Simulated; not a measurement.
The numbers below are computed, except where a source is named.
Problem. Spin polarisation of the 3p2 shell in P+. Start: [Ne] 3s2 3p(up 1, down 1); electrons of 3p are moved from spin down to spin up, other shells keep equal spins. Code: a radial shooting solver on a logarithmic mesh with Libxc functionals. Model: scalar-relativistic Kohn-Sham, r2SCAN, spin-polarised, spherical densities, finite nucleus; meta-GGA in the generalised Kohn-Sham scheme; Fermi nuclear charge, rms radius of each element as measured or else 0.836 A^(1/3) + 0.57 fm. Estimate the energy gained and the exchange splitting at a moment of 2 Bohr magnetons.

Solution. At moment 2 the spin-polarisation energy is -1.380 eV and the 3p exchange splitting 2.824 eV, that is 1.412 eV per Bohr magneton; E = -I m^2/4 would give I = 1.380 eV.

Run times: of two timed runs behind this, the shorter took 0.16 s of wall time and the longer 0.19 s, on one thread (processor not recorded).
